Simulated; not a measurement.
The structure below was handed to an optimiser as a first guess. [C3H9Ge]+ (intended: bonds 2 C–C, 1 C–Ge, 6 C–H, 3 Ge–H), torsions set: C1-C2-C3-H8 = -60 deg, C1-C2-Ge4-H11 = 180 deg.

```xyz
13

C     -0.4070     1.4676    -0.1746
C     -0.1873     0.0600     0.0147
C     -1.2850    -0.8584     0.1384
Ge     1.6930    -0.6230     0.0533
H     -1.3887     1.7312    -0.5714
H     -0.3447     1.9073     0.8341
H      0.4073     1.9515    -0.7214
H     -1.9583    -0.6701     0.9730
H     -1.8372    -0.8946    -0.8121
H     -0.8836    -1.8815     0.1959
H      1.6242    -2.0925     0.2599
H      2.1786    -0.2487    -1.3044
H      2.3887     0.1515     1.1145
```
Charge +1, spin multiplicity 1.

Level of theory: PBE0/def2-TZVP, restricted.

After 26 energy evaluations the energy has fallen by 25.65 kJ/mol and the intended bonds are there. The end point (C1): minimum. The set torsions now read -16, 156°.

Final geometry:
```xyz
13

C     -0.4114     1.4747     0.0115
C     -0.1708     0.0530     0.0278
C     -1.2852    -0.8628     0.0540
Ge     1.7198    -0.6283    -0.0414
H     -1.4150     1.7709    -0.3017
H     -0.3534     1.6998     1.1029
H      0.3815     2.0754    -0.4373
H     -2.2426    -0.4195     0.3357
H     -1.3710    -1.1244    -1.0266
H     -1.0834    -1.8139     0.5498
H      1.7116    -2.0187     0.5816
H      1.9736    -0.6272    -1.5521
H      2.5464     0.4214     0.6956
```

Bonds are judged by distance (1.2 times the sum of covalent radii, 1.32 for bridging hydrogen, 1.5 where pieces are held stiffly; atoms across a flat four-ring of two O, N, S or halogen bridges, and doubly bridged s-block atoms, are not joined).
